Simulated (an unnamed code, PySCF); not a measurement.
Members of the series SiXY, Y = H; each row names its spin state. Isolated molecules, 0 K electronic values unless said otherwise. One relaxed conformer stands for each flexible species; it need not be the lowest. Strings in code marks are SMILES.

Quantity: adiabatic spin-state energy, in kcal/mol. HF references are unrestricted for open shells and restricted for singlets. The restricted reference of `[SiH]Cl` is unstable towards unrestricted orbitals.

Level 1: frozen-core CCSD(T)/6-31g // PBE0-D3(BJ)/def2-TZVP (unnamed code)
Level 2: PBE-D3(BJ)/def2-TZVP // PBE0-D3(BJ)/def2-TZVP (PySCF)
Level 3: r2SCAN0/cc-pVTZ // PBE0-D3(BJ)/def2-TZVP (unnamed code)
Level 4: frozen-core MP2/6-31G* // PBE0-D3(BJ)/def2-TZVP (PySCF)

```csv
species,level 1,level 2,level 3,level 4
`O[SiH]`: multiplicity 3 minus multiplicity 1,35.6,?,30.1,35.8
`[SiH]Cl`: multiplicity 3 minus multiplicity 1,27.3,30.2,?,27.9
`N[SiH]`: multiplicity 3 minus multiplicity 1,?,37.2,32.3,37.9
```

Fill in the missing entries.


- `O[SiH]`: multiplicity 3 minus multiplicity 1, level 2: 35.3
- `[SiH]Cl`: multiplicity 3 minus multiplicity 1, level 3: 24.5
- `N[SiH]`: multiplicity 3 minus multiplicity 1, level 1: 38.5
